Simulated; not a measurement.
The numbers below are computed, except where a source is named.
Ionisation ladder of krypton, from Kr I to Kr XXII. Each ion is in the ground configuration listed by NIST, and IE = E(next ion) - E(this ion). Level of theory: scalar-relativistic Kohn-Sham, exchange-only LDA, spin-polarised, spherical densities, point nucleus; open shells are filled with parallel spins first (a radial shooting solver on a logarithmic mesh with Libxc functionals).

species       configuration  IE, Delta-SCF (eV)  <r> HOMO (bohr)  IE, NIST (eV)       kind  error (eV)
Kr I                   [Kr]              12.864             1.96         14.000       exp.      -1.135
Kr II     [Ar] 3d10 4s2 4p5              23.034             1.85         24.360       exp.      -1.326
Kr III    [Ar] 3d10 4s2 4p4              33.914             1.76          35.84       exp.      -1.924
Kr IV     [Ar] 3d10 4s2 4p3              50.010             1.66           50.9       exp.      -0.840
Kr V      [Ar] 3d10 4s2 4p2              63.160             1.60           64.7  semi-emp.      -1.530
Kr VI     [Ar] 3d10 4s2 4p1              76.676             1.54           78.5  semi-emp.      -1.814
Kr VII        [Ar] 3d10 4s2              108.45             1.36         109.13     theory        -0.7
Kr VIII       [Ar] 3d10 4s1              126.30             1.33         125.80       exp.        +0.5
Kr IX             [Ar] 3d10              231.13            0.542            233  semi-emp.        -1.9
Kr X               [Ar] 3d9              268.14            0.526            268     theory        +0.1
Kr XI              [Ar] 3d8              306.79            0.512            308     theory        -1.2
Kr XII             [Ar] 3d7              346.95            0.499            350     theory        -3.0
Kr XIII            [Ar] 3d6              388.51            0.487            391     theory        -2.5
Kr XIV             [Ar] 3d5              445.11            0.471            446     theory        -0.9
Kr XV              [Ar] 3d4              491.25            0.460            492     theory        -0.7
Kr XVI             [Ar] 3d3              538.81            0.450            540     theory        -1.2
Kr XVII            [Ar] 3d2              587.72            0.441            591     theory        -3.3
Kr XVIII           [Ar] 3d1              637.85            0.432            640     theory        -2.1
Kr XIX                 [Ar]              786.61            0.465         785.32  semi-emp.        +1.3
Kr XX          [Ne] 3s2 3p5              833.42            0.460            832  semi-emp.        +1.8
Kr XXI         [Ne] 3s2 3p4              879.94            0.454            883  semi-emp.        -2.9
Kr XXII        [Ne] 3s2 3p3              942.52            0.448            945  semi-emp.        -2.5

Reference values: NIST Atomic Spectra Database (exp. = measured, semi-emp. = semi-empirical, theory = theoretical value adopted there). Errors are taken from the NIST values before rounding. The ionisation energy per charge of the ion left behind rises most, in proportion, at Kr IX ([Ar] 3d10), from 15.788 to 25.681 eV. Against the entries that are not theoretical the mean signed error is -2.2 % and the largest -8.1 %. Open shells are spherical and high-spin; term and fine-structure splittings are not resolved.

Run times: 23 timed runs behind this needed 0.12 to 0.23 s of wall time each (median 0.17 s), on one thread (processor not recorded).
